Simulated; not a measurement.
Ionisation ladder of dysprosium, from Dy to Dy6+. Each ion is in the ground configuration listed by NIST, and IE = E(next ion) - E(this ion). Method: Dirac Kohn-Sham, PBE, spin-unpolarised, spherical densities, point nucleus; open shells are shared between the two j in proportion to 2j + 1; computed with a radial shooting solver on a logarithmic mesh with Libxc functionals.

| species | configuration | E (hartree) | IE, Delta-SCF (eV) | <r> HOMO (bohr) | IE, NIST (eV) | kind | error (eV) |
|---|---|---|---|---|---|---|---|
| Dy | [Xe] 4f10 6s2 | -12168.2289 | 6.239 | 0.893 | 5.939 | exp. | +0.300 |
| Dy+ | [Xe] 4f10 6s1 | -12167.9996 | 11.667 | 3.72 | 11.65 | semi-emp. | +0.020 |
| Dy2+ | [Xe] 4f10 | -12167.5709 | 25.578 | 0.876 | 22.89 | semi-emp. | +2.688 |
| Dy3+ | [Xe] 4f9 | -12166.6309 | 44.584 | 0.811 | 41.2 | semi-emp. | +3.354 |
| Dy4+ | [Xe] 4f8 | -12164.9925 | 77.008 | 0.766 | - |  | - |
| Dy5+ | [Kr] 4d10 4f8 5s2 5p5 | -12162.1625 | 92.320 | 0.755 | 93 | theory | -0.680 |
| Dy6+ | [Kr] 4d10 4f8 5s2 5p4 | -12158.7698 | 118.83 | 0.744 | 110 | theory | +8.8 |

Reference values: NIST Atomic Spectra Database (exp. = measured, semi-emp. = semi-empirical, theory = theoretical value adopted there). Errors are taken from the NIST values before rounding. The ionisation energy per charge of the ion left behind rises most, in proportion, at Dy2+ ([Xe] 4f10), from 5.834 to 8.526 eV. Against the entries that are not theoretical the mean signed error is +6.3 % and the largest +11.7 %. Spin polarisation and multiplet splitting are left out, so open shells lie too high by an amount that depends on their filling. Sharing an open shell by 2j + 1 raises it above the true ground level by a part of the spin-orbit splitting, which enters the differences from NIST.

Beside tabulated values, note that spin-unpolarised runs miss the spin-polarisation part of the exchange energy of open shells. No tabulated value is given for the 4+ ions of Nd, Pm and Eu to Yb, where it belongs to another shell than the one emptied here.

Run times: 8 timed runs behind this took 0.16 to 3.9 s of wall time each (median 0.17 s), on one thread (processor not recorded).
